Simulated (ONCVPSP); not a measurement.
**What the settings do to the ONCV potential of Nd**

Base potential:

| Quantity | Value |
| --- | --- |
| Element | neodymium |
| Generator | ONCVPSP 4.0.1 |
| Type | optimised norm-conserving Vanderbilt (ONCV) |
| Functional | PW91 |
| Relativity | scalar-relativistic |
| Frozen core | [Xe] |
| Valence charge | 6 |
| Reference configuration | 4f4 6s1.75 6p0.25 |
| Partial waves | 6s: rc 4.00 bohr, ncon 4, nbas 7, qcut 1.7 1/bohr, 2 projectors, debl 1.9 Ha; 6p: rc 4.00 bohr, ncon 4, nbas 8, qcut 2.1 1/bohr, 2 projectors, debl 1.6 Ha; d scattering state at 0.05 Ha: rc 3.15 bohr, ncon 4, nbas 7, qcut 3 1/bohr, 1 projector; 4f: rc 1.45 bohr, ncon 4, nbas 8, qcut 11.5 1/bohr, 2 projectors, debl 3.5 Ha |
| Local potential | polynomial inside 1.25 bohr (lpopt 5, dvloc0 -1 Ha) |
| Core correction | Teter function, fcfact 4.25, rcfact 1.25 |

In the d channel the program set the typed energies aside and used -0.081 Ha.

All-electron outer shells of the reference configuration (PW91, scalar-relativistic, ld1.x):

```tsv
shell	level (eV)	outermost node (bohr)	outermost maximum (bohr)
5p	-22.44	0.77	1.50
6s	-3.72	1.77	3.78
4f	-2.11	–	0.67
6p	-1.41	2.13	5.04
```

Cutoffs, loose and tight: the cutoffs (Ha) at which the residual kinetic energy of the hardest occupied pseudo-wave falls to 1 and 0.1 mHa per electron. They do not see the model core or the augmentation charge, which bear on the density cutoff. Test errors are all-electron minus pseudo excitation energies from the reference, over the configurations 4f4 6s2 6p0; 4f4 6s1 6p0; 4f4 6s0 6p0; 4f4 6s1 6p1. A dash means not determined; rows that change the core or the reference have their own tests.

A true bound ghost makes a file unfit for plane-wave use even where its test errors are small: the radial tests pick states by their node count and pass the ghost by.

| change | outcome | cutoff, loose | cutoff, tight | bound ghosts | GHOST(+) flags above zero | largest test error (meV) |
| --- | --- | --- | --- | --- | --- | --- |
| base | generated, projector energies reset by the program | 57 Ha | 65 Ha | s, p | s, p, d | tests left out (the all-electron energies of this program are off by 10 to 40 meV for near-neutral 4f atoms) |
| s: qcut 1.1; p: qcut 1.3; d: qcut 1.9; f: qcut 7.3 | generated, projector energies reset by the program | 135 Ha | 207 Ha | s, p | s, p, d | tests left out (the all-electron energies of this program are off by 10 to 40 meV for near-neutral 4f atoms) |
| s: qcut 1.3; p: qcut 1.6; d: qcut 2.3; f: qcut 8.8 | generated, projector energies reset by the program | 121 Ha | 163 Ha | s, p | s, p, d | tests left out (the all-electron energies of this program are off by 10 to 40 meV for near-neutral 4f atoms) |
| s: qcut 1.4; p: qcut 1.8; d: qcut 2.5; f: qcut 9.7 | generated, projector energies reset by the program | 63 Ha | 133 Ha | s, p | p, d | tests left out (the all-electron energies of this program are off by 10 to 40 meV for near-neutral 4f atoms) |
| s: qcut 1.6; p: qcut 2; d: qcut 2.9; f: qcut 11.1 | generated, projector energies reset by the program | 55 Ha | 71 Ha | s, p | s, p, d | tests left out (the all-electron energies of this program are off by 10 to 40 meV for near-neutral 4f atoms) |
| s: qcut 1.8; p: qcut 2.3; d: qcut 3.2; f: qcut 12.3 | generated, projector energies reset by the program | 61 Ha | 69 Ha | s, p | s, p, d | tests left out (the all-electron energies of this program are off by 10 to 40 meV for near-neutral 4f atoms) |
| s: qcut 1.9; p: qcut 2.4; d: qcut 3.4; f: qcut 13.1 | generated, projector energies reset by the program | 67 Ha | 76 Ha | s, p | s, p | tests left out (the all-electron energies of this program are off by 10 to 40 meV for near-neutral 4f atoms) |
| s: qcut 2.1; p: qcut 2.7; d: qcut 3.8; f: qcut 14.5 | failed: ERROR pspot: first pseudo wave function has node, program will stop | – | – | – | – | – |
| s: qcut 2.3; p: qcut 2.9; d: qcut 4.1; f: qcut 15.7 | failed: ERROR pspot: first pseudo wave function has node, program will stop | – | – | – | – | – |
| s: qcut 2.5; p: qcut 3; d: qcut 4.3; f: qcut 16.6 | failed: ERROR pspot: first pseudo wave function has node, program will stop | – | – | – | – | – |

Timing: 10 timed runs behind this (3 unconverged or failed) lasted 0.88 to 8.6 s of wall time each (median 8.5 s), on one thread (processor not recorded).
